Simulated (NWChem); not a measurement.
# AlH$_{4}$OCl; SMILES of its parts O.[AlH2][Cl]

```xyz
7

Al     0.8383    -0.5079    -0.0063
H      1.5746    -0.8608    -1.3631
H      1.3565    -0.9988     1.4174
Cl    -0.2315     1.3775    -0.0027
O     -0.9035    -1.5125    -0.0677
H     -1.5695    -0.8031    -0.0957
H     -1.0957    -2.0516     0.7121
```
Atoms are numbered in this order, from 1.

Structure relaxed at the PBE0/def2-SVP level.

**Question.** List the 4 lowest vertical singlet excitations from PBE/6-31G* (spherical d), full TDDFT (NWChem).

**Answer.** 
```
state  energy (eV)  oscillator strength  leading excitation (squared amplitude)
-----  -----------  -------------------  --------------------------------------
S1            5.41                0.000                      HOMO → LUMO (1.00)
S2            6.43                0.012                    HOMO−2 → LUMO (0.68)
S3            6.48                0.051                    HOMO−1 → LUMO (0.65)
S4            6.56                0.011                    HOMO → LUMO+1 (0.96)
```
